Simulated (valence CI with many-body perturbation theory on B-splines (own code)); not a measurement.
Results of a calculation; reference values are marked as such.
Run record, Sg⁴¹⁺

Method: configuration interaction combined with many-body perturbation theory (CI+MBPT): five valence electrons over a frozen Dirac-Fock core [Kr] 4d10 4f14, radial functions for each j: 6 s, 6 p, 5 d, 3 f, 1 g, with the one-electron correlation potential Σ1 (screened to all orders), the two-electron term Σ2, Breit, model QED; selected single and double excitations, second order for the rest, scaled by the run's own slope (own B-spline code, finite nucleus).

Command, and the settings that its task file holds:

```sh
python run_cv.py task.json out
```

```
atom Sg  Z=106  mass_number=269  rms_radius_fm=5.9666
core [Kr] 4d10 4f14
valence 5s2 5p3
avg = 1
basis = S
breit = 1
cap = 10000
capref = 1200
cscale = 1
de = 0.0
dress = 0
eps = 2e-08
extrap = 1
h = 0.27
hh = 1
l2 = 3
lcore = 6
maxit = 60
n2 = 5
natural = 1
nlev = 20
nno = [3, 3, 3, 2, 1]
nroot = 26
nsp = [3, 3, 2, 1, 0]
pt2 = 1
qed = 1
rpa = 1
s1 = 1
s2 = 1
s3 = 0
screen = 1
tol = 2e-05
whole = 1
```

It took 53 s on 1 thread of Intel(R) Xeon(R) 6975P-C (Granite Rapids), on a shared host.

Log. The first blocks belong to the next ion, which gives the ionisation energy. Fields: 2J, parity (1 odd), roots, reference size, generating configurations, candidates as configurations/state functions, variational space P, stored matrix elements, Davidson steps; e2 is the range of second-order energies in hartree. The first line gives the box (bohr), its intervals, the orbitals and the steps of their self-consistent field. Window is the range of levels sought, series limit the energy at which the first omitted orbital would enter, core excitation an estimate of the first excitation out of the core, left out the lowest levels not solved, and shifts from estimates the range by which levels moved from their first estimate, all in cm⁻¹.

```
rmax 3.6 intervals 57 orbitals 36 references ['5s2 5p3', '5s 5p4', '5s2 5p2 5d', '5s2 5p2 5f', '5s 5p3 5d'] scf 4 t 1.0
2J=0 par=0 roots 2 ref 16 generators 5 cand 2468/3820 P 723/1000 nnz 0 it 0
2J=0 par=0 roots 2 ref 16 generators 8 cand 2457/4106 P 1075/1564 nnz 0 it 5
   second order: generators 16 cand 5038/9032 e2 -0.00002 -0.00001
reference levels 430, estimated 34, window 2524136 1/cm; series limit 4507825, core excitation 3155170
2J=3 par=1 roots 3 ref 47 generators 7 cand 4687/42067 P 933/3551 nnz 1.5e+06 it 4
2J=3 par=1 roots 3 ref 47 generators 16 cand 8731/96198 P 1961/9053 nnz 8.1e+06 it 5
   second order: generators 29 cand 10616/128551 e2 -0.00009 -0.00004
2J=3 par=0 roots 4 ref 61 generators 6 cand 4642/33648 P 832/3570 nnz 1.5e+06 it 4
2J=3 par=0 roots 4 ref 61 generators 21 cand 9836/102294 P 1903/10000 nnz 1e+07 it 5
   second order: generators 36 cand 14787/195205 e2 -0.00037 -0.00013
2J=5 par=1 roots 2 ref 44 generators 6 cand 5476/46189 P 813/3554 nnz 1.4e+06 it 4
2J=5 par=1 roots 2 ref 44 generators 18 cand 11934/162753 P 1826/9984 nnz 9.9e+06 it 5
   second order: generators 29 cand 13571/205647 e2 -0.00016 -0.00009
2J=5 par=0 roots 4 ref 63 generators 5 cand 4191/34914 P 759/3557 nnz 1.6e+06 it 5
2J=5 par=0 roots 4 ref 63 generators 20 cand 11342/143677 P 1765/9999 nnz 1e+07 it 7
   second order: generators 34 cand 15297/249267 e2 -0.00068 -0.00034
2J=1 par=1 roots 2 ref 30 generators 6 cand 4955/25735 P 1039/3536 nnz 1.4e+06 it 4
2J=1 par=1 roots 2 ref 30 generators 12 cand 8196/53129 P 2474/9683 nnz 8e+06 it 6
   second order: generators 24 cand 10443/75076 e2 -0.00007 -0.00004
2J=1 par=0 roots 3 ref 40 generators 5 cand 4155/19259 P 1066/3556 nnz 1.4e+06 it 4
2J=1 par=0 roots 3 ref 40 generators 18 cand 8678/54462 P 2568/10000 nnz 8.3e+06 it 5
   second order: generators 29 cand 13478/102757 e2 -0.00007 -0.00004
2J=7 par=0 roots 1 ref 46 generators 2 cand 2526/26881 P 690/3564 nnz 1.7e+06 it 4
2J=7 par=0 roots 1 ref 46 generators 11 cand 9112/105616 P 1537/9999 nnz 1.2e+07 it 5
   second order: generators 22 cand 13215/195568 e2 -0.00015 -0.00015
left out: unestimated 3667353, estimated 2892499, shifts from estimates -44 to 4
operators 4.0
```

The Davidson iterations converged.

No measured spectrum was set against this ion. As an estimate, large intervals hold to a few tenths of a per cent, small ones and those within an open d or f shell to about a per cent. The list stops below the first excitations out of the core. The start configuration was taken from a lighter ion of the sequence.

* Valence energy: -341.8568 hartree
* Ionisation energy: 1582 eV
* Reference configurations for the orbitals: 5s2 5p3, 5s 5p4, 5s2 5p2 5d, 5s2 5p2 5f, 5s 5p3 5d
* Radial orbitals: 36
* Box radius: 3.555 bohr
* Largest variational space: 10000
* Lowest levels: (5s^2 5p1/2^2 5p3/2) J=3/2 0, (5s^2 5p1/2^2 5d3/2) J=3/2 1207200, (5s^2 5p1/2 5p3/2^2) J=3/2 1436600, (5s^2 5p1/2 5p3/2^2) J=5/2 1470000, (5s^2 5p1/2^2 5d5/2) J=5/2 1508200, (5s^2 5p1/2 5p3/2^2) J=1/2 1515000, (5s 5p1/2^2 5p3/2^2) J=5/2 2232500, (5s 5p1/2^2 5p3/2^2) J=1/2 2329600, (5s 5p1/2^2 5p3/2^2) J=3/2 2336900 cm⁻¹

Levels are named by their leading jj configuration (3d3/2^4 stands for four electrons in 3d with j = 3/2), which in mixed levels can hold well under half, so a name can repeat and another be missing.
